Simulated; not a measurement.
Consider the ligand exchange at the Si–C bond: `C=NC[SiH2]C` + `BN[SiH](C)C` → `BN([SiH2]C)[SiH](C)C` + `C=NC`.

Isolated molecules relaxed with PBE0-D4/def2-TZVP; ΔE leaves out vibrations. CCSD(T)/CBS is the MP2 limit (def2-TZVPP, def2-QZVPP) plus CCSD(T) − MP2 in def2-TZVPP, frozen cores. Functionals use def2-TZVPP. One conformer a species, not always the lowest.

CCSD(T)/CBS gives -56.3 kJ/mol.

Problem. Another level gave -52.9 kJ/mol. Which?
A. ωB97X-V/def2-TZVPP
B. r2SCAN/def2-TZVPP
C. LDA (SPW92)/def2-TZVPP
D. SCS-MP2/def2-TZVPP

Solution. A. ωB97X-V -52.9, r2SCAN -48.0, SCS-MP2/def2-TZVPP -57.7, LDA (SPW92) -43.1 kJ/mol.

Largest T1 diagnostic among the species: 0.011.

From PBE to PBE0 (25 % exact exchange), in def2-TZVPP and without D4, ΔE moves by −4.8 kJ/mol. Leaving LDA and LC-ωPBE aside and taking each functional with its dispersion term where it has one, the values, not all of them listed here, spread over 14.5 kJ/mol, from BHLYP-D4 to PBE-D4. LDA lies −4.3 kJ/mol from PBE without D4.

CCSD(T)/CBS has its own doubt, a few kJ/mol and more with outer-core shells, so smaller differences from it don't rank the levels.

Wall-clock times of runs on species here: PBE0-D4/def2-TZVP vibrational analysis (3 runs), 58 s to 3.4 min each. They ran on 2 to 4 threads of Arm Neoverse V2 or virtual AMD Turin (where recorded). Some shared hosts; development build.
